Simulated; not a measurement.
Results of a calculation; reference values are marked as such.
Tl2+, 79 electrons, occupied as [Xe] 4f14 5d10 6s1 (the NIST ground configuration). Level of theory: Dirac Kohn-Sham, HCTH/407, spin-unpolarised, spherical densities, finite nucleus; Fermi nuclear charge, rms radius 5.4759 fm (a radial shooting solver on a logarithmic mesh with Libxc functionals).

Normalised radial functions P(r) = r R(r) (large component), r in bohr:

```
   r/bohr * 4f5/2, o 6p3/2 (the largest magnitude, 1.5, reaches the edge; | marks zero, & curves that meet)
0.0008369                             &
 0.001143                             &
  0.00155                             &
   0.0021                             &
 0.002869                             &
 0.003888                             &
  0.00527                             &
 0.007199                             &
 0.009757                             &
  0.01322                             *o
  0.01792                             *o
  0.02448                             *o
  0.03318                             * o
  0.04497                             |*o
  0.06143                             |&
  0.08326                            o|  *
   0.1128                           o |      *
   0.1542                           o |            *
   0.2089                             o                   *
   0.2831                             |  o                      *
   0.3868                             |  o                       *
   0.5243                            o|                      *
   0.7105                        o    |              *
   0.9707                         o   |      *
    1.315                             |o*
    1.783                             |*      o
    2.436                             *           o
    3.301                             *          o
    4.474                             *     o
    6.112                             * o
    8.283                             &
```

4f5/2: eigenvalue -136.48 eV, 0 radial nodes, <r> = 0.463 bohr, 90 % of the charge inside 0.737 bohr. 6p3/2 (empty): eigenvalue -15.621 eV, 4 radial nodes at r = 0.0728, 0.207, 0.494, 1.25 bohr, <r> = 3.01 bohr, 90 % of the charge inside 4.36 bohr.

Run time: the run behind this took 0.23 s (wall time) on one thread (processor not recorded).
